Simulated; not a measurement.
Polarisabilities and homonuclear dispersion coefficients (atomic units). Method: scalar-relativistic Kohn-Sham, LB94 model potential, spin-polarised, spherical densities, finite nucleus; Fermi nuclear charge, rms radius of each element as measured or else 0.836 A^(1/3) + 0.57 fm; computed with a radial shooting solver on a logarithmic mesh with Libxc functionals. Response by self-consistent Sternheimer equations with the Hartree and adiabatic LDA kernel, the relativistic mass of each level held fixed and spin-orbit coupling left out. For heavy and open-shell atoms this level of theory can miss by tens of per cent. "Uncoupled" leaves out the induced potential. Quadrupole and octupole values are given only where no p, d or f shell is open.

[
 {"species": "Cd", "configuration": "[Kr] 4d10 5s2", "alpha1 (bohr^3)": "34.19", "alpha1, uncoupled": "65.85", "alpha2 (bohr^5)": "249.0", "alpha3 (bohr^7)": "3431", "C6": "279.0", "C8": "11240", "recommended alpha1": "46 +/- 2"},
 {"species": "In+", "configuration": "[Kr] 4d10 5s2", "alpha1 (bohr^3)": "19.48", "alpha1, uncoupled": "37.52", "alpha2 (bohr^5)": "90.52", "alpha3 (bohr^7)": "815.5", "C6": "126.9", "C8": "3393", "recommended alpha1": "-"},
 {"species": "Sn2+", "configuration": "[Kr] 4d10 5s2", "alpha1 (bohr^3)": "12.87", "alpha1, uncoupled": "24.45", "alpha2 (bohr^5)": "43.63", "alpha3 (bohr^7)": "292.4", "C6": "70.03", "C8": "1403", "recommended alpha1": "-"},
 {"species": "Sb3+", "configuration": "[Kr] 4d10 5s2", "alpha1 (bohr^3)": "9.200", "alpha1, uncoupled": "17.21", "alpha2 (bohr^5)": "24.39", "alpha3 (bohr^7)": "129.9", "C6": "42.96", "C8": "686.1", "recommended alpha1": "-"},
 {"species": "Te4+", "configuration": "[Kr] 4d10 5s2", "alpha1 (bohr^3)": "6.910", "alpha1, uncoupled": "12.73", "alpha2 (bohr^5)": "14.96", "alpha3 (bohr^7)": "65.91", "C6": "28.21", "C8": "373.3", "recommended alpha1": "-"},
 {"species": "I5+", "configuration": "[Kr] 4d10 5s2", "alpha1 (bohr^3)": "5.372", "alpha1, uncoupled": "9.764", "alpha2 (bohr^5)": "9.772", "alpha3 (bohr^7)": "36.70", "C6": "19.45", "C8": "218.8", "recommended alpha1": "-"},
 {"species": "Xe6+", "configuration": "[Kr] 4d10 5s2", "alpha1 (bohr^3)": "4.285", "alpha1, uncoupled": "7.692", "alpha2 (bohr^5)": "6.690", "alpha3 (bohr^7)": "21.91", "C6": "13.90", "C8": "135.4", "recommended alpha1": "-"},
 {"species": "Cs7+", "configuration": "[Kr] 4d10 5s2", "alpha1 (bohr^3)": "3.487", "alpha1, uncoupled": "6.189", "alpha2 (bohr^5)": "4.746", "alpha3 (bohr^7)": "13.82", "C6": "10.22", "C8": "87.52", "recommended alpha1": "-"},
 {"species": "Ba8+", "configuration": "[Kr] 4d10 5s2", "alpha1 (bohr^3)": "2.883", "alpha1, uncoupled": "5.064", "alpha2 (bohr^5)": "3.464", "alpha3 (bohr^7)": "9.146", "C6": "7.694", "C8": "58.53", "recommended alpha1": "-"}
]

Recommended values: Schwerdtfeger and Nagle, table of static dipole polarisabilities (2023 update), measured or computed.

Run times: 9 timed runs behind this took 0.95 to 1.1 s of wall time each (median 1 s), on one thread (processor not recorded).
